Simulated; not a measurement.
`FBN[SiH3]` + `CB(N)[SiH3]` → `CB(N)[SiH2][SiH3]` + `NBF`  (formal exchange of groups at the Si–N bond)

Calculated with an electronic-structure code (gas phase, PBE0-D4/def2-TZVP geometries, no zero-point term in ΔE). CCSD(T)/CBS is the MP2 limit (def2-TZVPP, def2-QZVPP) plus CCSD(T) − MP2 in def2-TZVPP, frozen cores. This one scheme is used for every species. DFT in def2-TZVPP. One conformer a species, not always the lowest.

```csv
level,ΔE (kJ/mol)
r2SCAN-D4,25.3
CCSD/CBS(def2),36.5
```

Q: What does CCSD(T)/CBS give? (Best estimate.)

A: Computed: +33.8 kJ/mol. The listed levels differ from it by -8.5, 2.7 kJ/mol.

Largest T1 diagnostic among the species: 0.013.

In def2-TZVPP, CCSD(T) changes the Hartree–Fock value by −19.3 kJ/mol (the triples alone add −2.8 kJ/mol) and MP2 changes it by −13.9 kJ/mol. From PBE to PBE0 (25 % exact exchange), in def2-TZVPP and without D4, ΔE moves by +5.6 kJ/mol.

CCSD(T)/CBS has its own doubt, a few kJ/mol and more with outer-core shells, so smaller differences from it don't rank the levels.

Wall time of a run on species here: CCSD(T)/def2-QZVPP single point, 2.8 min. It ran on 2 threads (processor not recorded). Development build of the program.
